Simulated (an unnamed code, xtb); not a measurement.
System: CHO, net charge 0, doublet state. 
Structure (B3LYP-D3(BJ)/def2-TZVP (unnamed code) minimum search):
```xyz
3

C     -0.0532    -0.0464    -0.5816
O     -0.0624     0.0024     0.5892
H      0.8184     0.2590    -1.2239
```
Charge 0, spin multiplicity 2.

Harmonic wavenumbers from GFN2-xTB (xtb, at its own minimum), cm⁻¹: 1046, 1947, 2755.

Problem. Give the harmonic wavenumbers at B3LYP-D3(BJ)/def2-TZVP (unnamed code, finite differences of forces, unscaled).

Solution. 1108, 1935, 2643 cm⁻¹. Zero-point energy 8.1 kcal/mol.

Problem. From these and the geometry, give the ideal-gas thermochemistry at 298.15 K and 1 atm (rigid rotor, harmonic oscillator).

Solution. Point group Cs, rotational symmetry number 1. Rotational constants 718, 45.07, 42.41 GHz. S(trans) 36.03, S(rot) 16.11, S(vib) 0.06, S(elec, spin only) 1.38, S 53.6 cal/(mol K). H(298) - H(0) 2.39 kcal/mol; G - E(el) -5.5 kcal/mol.
